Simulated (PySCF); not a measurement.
C₃H₈N (SMILES C[C](C)N), doublet, geometry from GFN2-xTB.

The PySCF input:
```python
from pyscf import gto, scf, dft

mol = gto.Mole()
mol.atom = '''
    C    -1.19900215   -0.83639300    0.12677471
    C     0.01387559    0.02593350    0.15918196
    C     1.35357790   -0.54836869   -0.14265299
    N    -0.15604386    1.41099659    0.03001501
    H    -1.00348330   -1.78518800    0.62292084
    H    -1.52305459   -1.06507776   -0.90040408
    H    -2.03019307   -0.34664268    0.63260756
    H     1.47859716   -1.50511862    0.36093446
    H     2.14235413    0.12417312    0.19219051
    H     1.50113967   -0.72383813   -1.21961119
    H     0.58823510    1.88250990   -0.46690228
    H    -1.07199613    1.69517515   -0.29166300
'''
mol.basis = 'def2-svpd'
mol.spin = 1
mol.verbose = 4
mol.build()

mf = dft.UKS(mol)
mf.xc = 'r2scan'
mf.kernel()
```

**Question.** What does this run give for the number of basis functions, Mulliken (on the basis functions themselves) charges in atom order, <S^2>, HOMO energy?

**Answer.** 
* **number of basis functions**: 144
* **Mulliken (on the basis functions themselves) charges in atom order**: C1 0.50, C2 -1.07, C3 0.50, N4 0.00, H5 0.03, H6 0.07, H7 -0.02, H8 0.03, H9 -0.02, H10 0.07, H11 -0.05, H12 -0.05
* **<S^2>**: 0.756
* **HOMO energy**: -2.88 eV

These values belong to the state on which the SCF converged, which isn't shown to be the lowest. The Mulliken charges are distorted by the diffuse functions of def2-SVPD and don't show the real polarity: nitrogen, here near zero, in fact draws electrons from its carbon and hydrogens.
